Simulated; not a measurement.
These are the eigenvalues of the occupied orbitals of an atom or ion with whole-number occupations (hartree). Method: Dirac Kohn-Sham, PBE, spin-unpolarised, spherical densities, finite nucleus; Fermi nuclear charge, rms radius of each element as measured or else 0.836 A^(1/3) + 0.57 fm; computed with a radial shooting solver on a logarithmic mesh with Libxc functionals.

orbital  eigenvalue
1s1/2     -5357.863
2s1/2     -1038.942
2p1/2     -1006.854
2p3/2     -780.5429
3s1/2     -270.5823
3p1/2     -255.5052
3p3/2     -202.1017
3d3/2     -178.3711
3d5/2     -168.1913
4s1/2     -73.28002
4p1/2     -66.20737
4p3/2     -51.64543
4d3/2     -40.48765
4d5/2     -37.91732
4f5/2     -23.21450
4f7/2     -22.49620
5s1/2     -17.72922
5p1/2     -14.78061
5p3/2     -10.97578
5d3/2      -6.65781
5d5/2      -6.09585
6s1/2      -3.34688
6p1/2      -2.45075
6p3/2      -1.83890
5f5/2      -1.34959
5f7/2      -1.26611

Which element is it, and in what charge state? The configuration may be excited. Open shells, if any, are shared by 2j + 1.

Answer. Z = 101, mendelevium, charge +3: Md3+ in [Rn] 5f12. The list shows which subshells hold electrons but not how many an open one holds; the 1s level, -5357.9 hartree, gives Z - s = 103.5 by -(Z - s)^2/2, which with screening and relativity narrows Z to a few neighbours, and the depths of the outer levels then fix element, charge and occupations together.

Timing: the calculation behind this took 0.22 s on one thread (processor not recorded).
